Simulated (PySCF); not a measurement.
## Broadened absorption spectrum of Cu(IMe)(CF3)

Species: Cu(IMe)(CF3), C6H8CuF3N2 (singlet state).
Structure used (PBE0-D3(BJ)/def2-SVP), in Å, numbered top down from 1:
```xyz
20
C6H8CuF3N2 angstrom
Cu     0.029   -0.019   -1.659
C      0.013    0.009    0.254
N      0.679    0.844    1.087
C      1.569    1.888    0.630
C      0.398    0.567    2.407
C     -0.475   -0.476    2.404
N     -0.693   -0.797    1.082
C     -1.558   -1.859    0.620
H      1.222    2.872    0.977
H      2.591    1.713    0.995
H      1.572    1.873   -0.467
H      0.833    1.126    3.231
H     -0.948   -1.007    3.225
H     -1.535   -1.861   -0.477
H     -1.207   -2.833    0.990
H     -2.591   -1.692    0.958
C      0.002   -0.070   -3.617
F     -1.084   -0.721   -4.133
F      1.069   -0.699   -4.189
F     -0.024    1.156   -4.218
```

Computed with TDDFT wB97X-D/def2-SVPD, vertical, gas phase, core orbitals frozen in the response in PySCF.

Computed states:

```json
{"state": "S1", "E (eV)": "4.41", "f": "0.042"}
{"state": "S2", "E (eV)": "5.24", "f": "0.026"}
{"state": "S3", "E (eV)": "5.33", "f": "0.0051"}
{"state": "S4", "E (eV)": "5.36", "f": "0.118"}
{"state": "S5", "E (eV)": "5.43", "f": "0.0011"}
{"state": "S6", "E (eV)": "5.46", "f": "0.066"}
{"state": "S7", "E (eV)": "5.73", "f": "0.0001"}
{"state": "S8", "E (eV)": "6.13", "f": "0.0001"}
{"state": "S9", "E (eV)": "6.18", "f": "0.0084"}
{"state": "S10", "E (eV)": "6.21", "f": "0.0014"}
{"state": "S11", "E (eV)": "6.26", "f": "0.022"}
{"state": "S12", "E (eV)": "6.28", "f": "0.0000"}
{"state": "S13", "E (eV)": "6.49", "f": "0.140"}
{"state": "S14", "E (eV)": "6.54", "f": "0.047"}
{"state": "S15", "E (eV)": "6.65", "f": "0.091"}
```

Broadening: Gaussians 0.4 eV wide at half height, area fixed by f = 4.319×10⁻⁹ ∫ε dν̃. The cross-section is σ = 3.8235×10⁻²¹ ε cm², given in Mb (10⁻¹⁸ cm²). The width is an assumption, not a result. The curve ends short of the highest state used, and states not computed would add to its high-energy end.

(1) Give the broadened spectrum and its maxima.

(2) On this curve, what absorbance would a 10⁻³ mol/L sample give at 266 nm over a 1 cm path?

(3) Coming from long wavelengths, where does ε first pass 100 L mol⁻¹ cm⁻¹?

Results:

(1) 
E (eV), σ (Mb) and a bar:
```
     3.81       0.02 
     3.88       0.08 
     3.94       0.22 
     4.00       0.56 
     4.07       1.41 #
     4.13       2.71 ##
     4.20       4.95 ###
     4.26       7.24 ####
     4.32       9.36 #####
     4.39      10.77 ######
     4.45      10.62 ######
     4.52       8.93 #####
     4.58       6.72 ####
     4.64       4.48 ###
     4.71       2.44 #
     4.77       1.44 #
     4.83       1.20 #
     4.90       2.07 #
     4.96       4.19 ##
     5.03       8.99 #####
     5.09      15.62 #########
     5.15      24.49 ##############
     5.22      36.26 #####################
     5.28      45.28 ##########################
     5.35      51.32 ##############################
     5.41      50.89 ##############################
     5.47      45.30 ##########################
     5.54      34.49 ####################
     5.60      24.25 ##############
     5.66      15.30 #########
     5.73       7.85 #####
     5.79       4.13 ##
     5.86       2.28 #
     5.92       2.24 #
     5.98       3.35 ##
     6.05       6.04 ####
```

Maxima: 281 nm (4.41 eV), ε about 2800, made up of S1 (100%); 231 nm (5.38 eV), ε about 14000, made up of S4 (59%) and S6 (29%) (ε in L mol⁻¹ cm⁻¹; maxima over ε = 5, shares over 10%). At its high-energy end, 6.05 eV, the curve is still rising (ε about 1600, from S9, S11 and S13).

(2) 266 nm is 4.661 eV, where ε is about 990 L mol⁻¹ cm⁻¹, so A = ε c l ≈ 0.99 (Beer–Lambert, with the gas-phase spectrum and the assumed width).

(3) At about 312 nm (3.97 eV), 0.44 eV below S1.

Timing: the TDDFT wB97X-D/def2-SVPD run behind this (20 atoms in its input) took 5.6 min on one thread of Arm Neoverse V1, with a peak memory of 1.8 GiB. The host was shared with other jobs.
